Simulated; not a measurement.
`CO[Si](Cl)(Cl)[SeH]` + `CC(O)F` → `CC(O)(F)[SeH]` + `CO[SiH](Cl)Cl`  (formal exchange of groups at the Se–Si bond)

Isolated molecules relaxed with PBE0-D4/def2-TZVP; ΔE leaves out vibrations. CBS: MP2 limit from def2 TZ/QZ plus the TZ coupled-cluster correction, frozen cores. Functionals use def2-TZVPP. B3LYP here is the variant with VWN-RPA as its local correlation; programs differ in this. For Se outer-core shells are correlated without core-valence functions, which leaves a few kJ/mol of doubt a bond. Scalar relativity is left out up to krypton. One conformer a species, not always the lowest.

Question: Is it downhill or uphill in electronic energy at CCSD(T)/CBS, and by how much? (An estimate is asked.)

Answer: Computed: Uphill: ΔE = +24.3 kcal/mol.

Question: What do these levels give: PBE-D4, r2SCAN-D4, PBE0-D4, ωB97X-V, B2PLYP, PBE, r2SCAN, PBE0, B3LYP, HF/def2-TZVPP, SCS-MP2/def2-TZVPP, CCSD/def2-TZVPP? (An estimate is asked.)

Answer: The calculation gave: PBE-D4 23.1, r2SCAN-D4 23.2, PBE0-D4 24.7, ωB97X-V 23.3, B2PLYP 23.2, PBE 22.5, r2SCAN 23.0, PBE0 24.1, B3LYP 22.6, HF/def2-TZVPP 24.9, SCS-MP2/def2-TZVPP 23.3, CCSD/def2-TZVPP 23.5 kcal/mol.

Largest T1 diagnostic among the species: 0.011.

The D4 term adds +1.0 kcal/mol with B3LYP and +0.6 kcal/mol with PBE0; it sums over pairs of atoms, weighted by their polarisabilities, and B3LYP, whose exchange is more repulsive, gets the larger term. From PBE to PBE0 (25 % exact exchange), in def2-TZVPP and without D4, ΔE moves by +1.6 kcal/mol. In def2-TZVPP, CCSD(T) changes the Hartree–Fock value by −1.9 kcal/mol (the triples alone add −0.5 kcal/mol) and MP2 changes it by −0.8 kcal/mol.

Wall times of runs on species here (9 to 10 atoms): PBE-D4/def2-TZVPP single point (4 runs), 2.4 to 11 s each on 2 to 4 threads, plus one NVIDIA H100 GPU for one of the runs; PBE0-D4/def2-TZVP vibrational analysis (2 runs), 2.3 to 3.9 min each on 2 to 4 threads. They ran on various AMD EPYC, Arm Neoverse and Intel Xeon processors. The hosts and some GPUs were shared with other jobs. The program was a development build.
